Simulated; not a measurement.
Ionisation ladder of gadolinium, from Gd+ to Gd28+ (ions without a valid solution omitted). Each ion is in the ground configuration listed by NIST, and IE = E(next ion) - E(this ion). Calculated with a radial shooting solver on a logarithmic mesh with Libxc functionals: scalar-relativistic Kohn-Sham, SCAN, spin-polarised, spherical densities, finite nucleus; open shells are filled with parallel spins first (spin-orbit coupling, left out, can overturn this in heavy ions); meta-GGA in the generalised Kohn-Sham scheme; Fermi nuclear charge, rms radius 5.1569 fm.

| species | configuration | E (hartree) | IE, Delta-SCF (eV) | <r> HOMO (bohr) | IE, NIST (eV) | kind | error (eV) |
|---|---|---|---|---|---|---|---|
| Gd+ | [Xe] 4f7 5d1 6s1 | -11272.2773 | 12.772 | 2.52 | 12.08 | semi-emp. | +0.696 |
| Gd2+ | [Xe] 4f7 5d1 | -11271.8079 | 20.228 | 2.31 | 20.54 | semi-emp. | -0.312 |
| Gd3+ | [Xe] 4f7 | -11271.0645 | 45.846 | 0.837 | 44.4 | semi-emp. | +1.406 |
| Gd4+ | [Xe] 4f6 | -11269.3797 | 73.439 | 0.792 | - |  | - |
| Gd5+ | [Kr] 4d10 4f6 5s2 5p5 | -11266.6809 | 87.166 | 0.781 | 89 | theory | -1.834 |
| Gd12+ | [Kr] 4d10 4f4 5s2 | -11230.3084 | 251.48 | 0.680 | 246 | theory | +5.5 |
| Gd13+ | [Kr] 4d10 4f5 | -11221.0665 | 251.02 | 0.684 | 268 | theory | -17.0 |
| Gd14+ | [Kr] 4d10 4f2 5s2 | -11211.8418 | 283.10 | 1.10 | 288 | theory | -4.9 |
| Gd15+ | [Kr] 4d10 4f3 | -11201.4379 | 314.93 | 0.645 | 319 | theory | -4.1 |
| Gd16+ | [Kr] 4d10 4f2 | -11189.8646 | 348.43 | 0.628 | 352 | theory | -3.6 |
| Gd17+ | [Kr] 4d10 4f1 | -11177.0601 | 383.05 | 0.613 | 384 | theory | -1.4 |
| Gd18+ | [Kr] 4d10 | -11162.9834 | 569.68 | 0.583 | 565 | theory | +4.7 |
| Gd19+ | [Kr] 4d9 | -11142.0480 | 606.28 | 0.577 | 601 | theory | +5.3 |
| Gd20+ | [Kr] 4d8 | -11119.7677 | 643.41 | 0.570 | 639 | theory | +4.4 |
| Gd21+ | [Kr] 4d7 | -11096.1229 | 680.91 | 0.564 | 680 | theory | +0.9 |
| Gd22+ | [Kr] 4d6 | -11071.1000 | 718.64 | 0.558 | 719 | theory | -0.4 |
| Gd23+ | [Kr] 4d5 | -11044.6904 | 771.07 | 0.551 | 761 | theory | +10.1 |
| Gd24+ | [Kr] 4d4 | -11016.3542 | 811.07 | 0.545 | 810 | theory | +1.1 |
| Gd25+ | [Kr] 4d3 | -10986.5480 | 851.49 | 0.540 | 851 | theory | +0.5 |
| Gd26+ | [Kr] 4d2 | -10955.2565 | 892.24 | 0.534 | 895 | theory | -2.8 |
| Gd27+ | [Kr] 4d1 | -10922.4672 | 933.32 | 0.529 | 937 | theory | -3.7 |
| Gd28+ | [Kr] | -10888.1684 | 1116.2 | 0.519 | 1100 | theory | +16.2 |

Reference values: NIST Atomic Spectra Database (exp. = measured, semi-emp. = semi-empirical, theory = theoretical value adopted there). Errors are taken from the NIST values before rounding. The ionisation energy per charge of the ion left behind rises most, in proportion, at Gd3+ ([Xe] 4f7), from 6.743 to 11.461 eV. Against the entries that are not theoretical the mean signed error is +2.5 % and the largest +5.8 %. Open shells are spherical and high-spin; term and fine-structure splittings are not resolved. Spin-orbit splitting is averaged out at the scalar-relativistic level. Where the value falls from one ion to the next, the NIST configurations are not the lowest of this model. No tabulated value is given for the 4+ ions of Nd, Pm and Eu to Yb, where it belongs to another shell than the one emptied here.

Run times: 24 timed runs behind this took 0.14 to 1.8 s of wall time each (median 0.17 s), on one thread (processor not recorded).
